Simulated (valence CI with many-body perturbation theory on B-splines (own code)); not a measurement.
## Rn35+: M1 decay

Computed by valence CI with perturbative core correlation (CI+MBPT): five valence electrons over a frozen Dirac-Fock core [Kr] 4d10, radial functions for each j: 7 s, 7 p, 7 d, 7 f, 4 g, 2 h, with the one-electron correlation potential Σ1, the two-electron term Σ2, the three-electron term Σ3, Breit, model QED; selected CI, second order for the rest, scaled by the run's own slope (own B-spline code, finite nucleus).

The last digits are not significant, and no measured levels were compared; by estimate large intervals hold to a few tenths of a per cent, small ones and those within an open d or f shell to about a per cent. Among the levels kept, up to 960 cm⁻¹ of a level comes from second order outside the variational space, and about a tenth of that is noise between levels of different J, which matters for small intervals. Only levels of the ground parity were solved; by the run's estimate the other parity begins above the list, which can be wrong where configurations are misplaced.

Lines 51 to 100 of 120 in falling wavelength, among levels below 64.042 eV, chosen from the decays that carry over 1 % of a level's rate. Wavelengths and rates use the calculated energies. Weak lines are less certain than strong ones. Lines between different terms over intervals too small for the method are left out, as are lines whose strength nearly cancels. Where a level lies close to another of its J and parity, the split of strength between their lines is uncertain.

Levels are named by their leading jj configuration (3d3/2^4 stands for four electrons in 3d with j = 3/2), which in mixed levels can hold well under half, so a name can repeat and another be missing. Letters in brackets count levels of one name in rising energy.

```
λ vac (nm)                         Upper                        Lower  Type   A (s⁻¹)  Branch %
     205.2  (4f5/2^3 4f7/2^2) J=13/2 [b]   (4f5/2^4 4f7/2) J=11/2 [b]    M1  3.86e+02      14.8
     205.2  (4f5/2^3 4f7/2^2) J=13/2 [a]   (4f5/2^4 4f7/2) J=11/2 [a]    M1  1.80e+03      42.2
     193.9    (4f5/2^4 4f7/2) J=11/2 [b]    (4f5/2^4 4f7/2) J=9/2 [a]    M1  1.16e+03      83.1
     188.0   (4f5/2^3 4f7/2^2) J=5/2 [c]  (4f5/2^3 4f7/2^2) J=5/2 [a]    M1  4.16e+02       4.5
     187.1  (4f5/2^3 4f7/2^2) J=13/2 [c]   (4f5/2^4 4f7/2) J=11/2 [b]    M1  1.03e+02       2.5
     180.1   (4f5/2^3 4f7/2^2) J=9/2 [b]    (4f5/2^4 4f7/2) J=9/2 [b]    M1  2.08e+03      35.4
     178.7   (4f5/2^3 4f7/2^2) J=9/2 [a]    (4f5/2^4 4f7/2) J=9/2 [a]    M1  1.70e+03      14.5
     176.2   (4f5/2^3 4f7/2^2) J=5/2 [a]    (4f5/2^4 4f7/2) J=3/2 [a]    M1  4.10e+03      40.5
     175.0         (4f5/2^4 4f7/2) J=5/2              (4f5/2^5) J=5/2    M1  4.58e+03      99.6
     170.2   (4f5/2^3 4f7/2^2) J=5/2 [d]  (4f5/2^3 4f7/2^2) J=5/2 [a]    M1  3.39e+02       6.5
     170.2   (4f5/2^3 4f7/2^2) J=7/2 [a]    (4f5/2^4 4f7/2) J=7/2 [b]    M1  2.46e+03      33.7
     168.0   (4f5/2^3 4f7/2^2) J=3/2 [b]  (4f5/2^3 4f7/2^2) J=5/2 [a]    M1  1.46e+03      31.5
     162.5   (4f5/2^3 4f7/2^2) J=5/2 [a]        (4f5/2^4 4f7/2) J=5/2    M1  8.17e+02       8.1
     162.3  (4f5/2^3 4f7/2^2) J=11/2 [b]    (4f5/2^4 4f7/2) J=9/2 [b]    M1  9.84e+02      33.7
     161.4     (4f5/2^4 4f7/2) J=3/2 [a]              (4f5/2^5) J=5/2    M1  2.51e+03      99.8
     160.6  (4f5/2^3 4f7/2^2) J=11/2 [a]    (4f5/2^4 4f7/2) J=9/2 [a]    M1  3.46e+03      61.4
     159.9     (4f5/2^4 4f7/2) J=9/2 [b]    (4f5/2^4 4f7/2) J=7/2 [a]    M1  5.33e+02      68.2
     159.3  (4f5/2^3 4f7/2^2) J=17/2 [a]       (4f5/2^4 4f7/2) J=15/2    M1  4.26e+03      98.8
     158.3   (4f5/2^3 4f7/2^2) J=3/2 [a]        (4f5/2^4 4f7/2) J=1/2    M1  6.22e+03      60.6
     152.0   (4f5/2^3 4f7/2^2) J=7/2 [b]    (4f5/2^4 4f7/2) J=7/2 [b]    M1  1.93e+02       1.9
     146.6   (4f5/2^3 4f7/2^2) J=5/2 [b]    (4f5/2^4 4f7/2) J=3/2 [a]    M1  3.47e+02       3.0
     142.6  (4f5/2^3 4f7/2^2) J=15/2 [b]       (4f5/2^4 4f7/2) J=13/2    M1  2.45e+03      83.0
     141.9   (4f5/2^3 4f7/2^2) J=3/2 [a]    (4f5/2^4 4f7/2) J=3/2 [a]    M1  2.95e+03      28.7
     137.0   (4f5/2^3 4f7/2^2) J=5/2 [b]        (4f5/2^4 4f7/2) J=5/2    M1  8.98e+03      78.2
     136.2   (4f5/2^3 4f7/2^2) J=5/2 [a]    (4f5/2^4 4f7/2) J=7/2 [a]    M1  3.51e+03      34.7
     135.4   (4f5/2^3 4f7/2^2) J=9/2 [b]    (4f5/2^4 4f7/2) J=7/2 [b]    M1  1.95e+03      33.1
     134.8   (4f5/2^3 4f7/2^2) J=9/2 [c]    (4f5/2^4 4f7/2) J=7/2 [b]    M1  2.86e+03      67.0
     133.3   (4f5/2^3 4f7/2^2) J=1/2 [a]        (4f5/2^4 4f7/2) J=1/2    M1  1.78e+03      17.4
     132.9   (4f5/2^3 4f7/2^2) J=3/2 [a]        (4f5/2^4 4f7/2) J=5/2    M1  4.55e+02       4.4
     132.4   (4f5/2^3 4f7/2^2) J=7/2 [a]    (4f5/2^4 4f7/2) J=9/2 [a]    M1  2.36e+03      32.3
     131.7  (4f5/2^3 4f7/2^2) J=11/2 [b]       (4f5/2^4 4f7/2) J=13/2    M1  4.25e+02      14.5
     130.7   (4f5/2^3 4f7/2^2) J=9/2 [b]   (4f5/2^4 4f7/2) J=11/2 [a]    M1  6.05e+02      10.3
     130.2   (4f5/2^3 4f7/2^2) J=9/2 [c]   (4f5/2^4 4f7/2) J=11/2 [a]    M1  4.85e+02      11.4
     121.5   (4f5/2^3 4f7/2^2) J=1/2 [a]    (4f5/2^4 4f7/2) J=3/2 [a]    M1  8.45e+03      82.5
     121.4   (4f5/2^3 4f7/2^2) J=5/2 [c]    (4f5/2^4 4f7/2) J=7/2 [b]    M1  3.90e+03      41.9
     121.2   (4f5/2^3 4f7/2^2) J=7/2 [b]    (4f5/2^4 4f7/2) J=9/2 [a]    M1  2.73e+03      26.9
     121.1  (4f5/2^3 4f7/2^2) J=11/2 [b]   (4f5/2^4 4f7/2) J=11/2 [a]    M1  6.64e+02      22.7
     120.2     (4f5/2^4 4f7/2) J=3/2 [b]    (4f5/2^4 4f7/2) J=3/2 [a]    M1  1.31e+03      73.5
     119.9   (4f5/2^3 4f7/2^2) J=9/2 [a]    (4f5/2^4 4f7/2) J=7/2 [a]    M1  9.79e+03      83.4
     118.6  (4f5/2^3 4f7/2^2) J=13/2 [c]       (4f5/2^4 4f7/2) J=13/2    M1  6.03e+02      14.6
     117.8   (4f5/2^3 4f7/2^2) J=5/2 [b]    (4f5/2^4 4f7/2) J=7/2 [a]    M1  1.96e+03      17.1
     116.0  (4f5/2^3 4f7/2^2) J=13/2 [b]   (4f5/2^4 4f7/2) J=11/2 [a]    M1  1.19e+03      45.4
     113.7   (4f5/2^3 4f7/2^2) J=5/2 [d]    (4f5/2^4 4f7/2) J=7/2 [b]    M1  7.68e+01       1.5
     113.7     (4f5/2^4 4f7/2) J=3/2 [b]        (4f5/2^4 4f7/2) J=5/2    M1  2.58e+02      14.4
     112.8  (4f5/2^3 4f7/2^2) J=13/2 [b]       (4f5/2^4 4f7/2) J=15/2    M1  2.39e+02       9.1
     111.8     (4f5/2^4 4f7/2) J=7/2 [b]              (4f5/2^5) J=5/2    M1  2.22e+02       9.9
     111.7  (4f5/2^3 4f7/2^2) J=17/2 [b]       (4f5/2^4 4f7/2) J=15/2    M1  2.76e+00       8.0
     110.0   (4f5/2^3 4f7/2^2) J=9/2 [c]    (4f5/2^4 4f7/2) J=9/2 [a]    M1  2.27e+02       5.3
     110.0  (4f5/2^3 4f7/2^2) J=13/2 [c]   (4f5/2^4 4f7/2) J=11/2 [a]    M1  1.57e+02       3.8
     109.8   (4f5/2^3 4f7/2^2) J=7/2 [a]        (4f5/2^4 4f7/2) J=5/2    M1  1.21e+03      16.6
```

Run time: the run behind this took 6.7 min of wall time on one thread of Intel Xeon at 2.3 GHz. The host was shared with other jobs, which can slow a run.
